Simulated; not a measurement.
Program: an electronic-structure code. Geometries: PBE0-D4/def2-TZVP. ΔE: electronic, gas phase. CCSD(T)/CBS adds triple-zeta CCSD(T) − MP2 to the extrapolated MP2 energy (def2 sets, frozen cores). This one scheme is used for every species. DFT in def2-TZVPP. B3LYP here is the variant with VWN-RPA as its local correlation; programs differ in this. def2 core potentials past Kr. For Sb outer-core shells are correlated without core-valence functions, which leaves a few kJ/mol of doubt a bond. One conformer a species, not always the lowest.

Reaction (formal exchange of groups at the Sb–O bond): `C#C[O][SbH2]` + `CBCC` → `CB[CH2][SbH2]` + `C#COC`

CCSD(T)/CBS gives +37.5 kJ/mol.

Task: Another level gave +38.7 kJ/mol. Which?
A. PBE-D4/def2-TZVPP
B. B3LYP/def2-TZVPP
C. MP2/def2-TZVPP
D. r2SCAN-D4/def2-TZVPP

Result: A. PBE-D4 38.7, MP2/def2-TZVPP 32.6, B3LYP 48.9, r2SCAN-D4 42.7 kJ/mol.

Largest T1 diagnostic among the species: 0.015.

In def2-TZVPP, CCSD(T) changes the Hartree–Fock value by −19.1 kJ/mol (the triples alone add −3.5 kJ/mol) and MP2 changes it by −20.5 kJ/mol. The D4 term adds −3.7 kJ/mol with B3LYP and −1.9 kJ/mol with PBE0; it sums over pairs of atoms, weighted by their polarisabilities, and B3LYP, whose exchange is more repulsive, gets the larger term.

CCSD(T)/CBS has its own doubt, a few kJ/mol and more with outer-core shells, so smaller differences from it don't rank the levels.

Wall-clock times of runs on species here (7 to 13 atoms): PBE-D4/def2-TZVPP single point (4 runs), 1.9 to 5.5 s each on 2 to 4 threads; PBE0-D4/def2-TZVP vibrational analysis (2 runs), 75 s to 2.7 min each on 2 threads. They ran on AMD EPYC 9B14 or Intel Xeon Platinum 8488C (where recorded). Some hosts were shared with other jobs. The program was a development build.
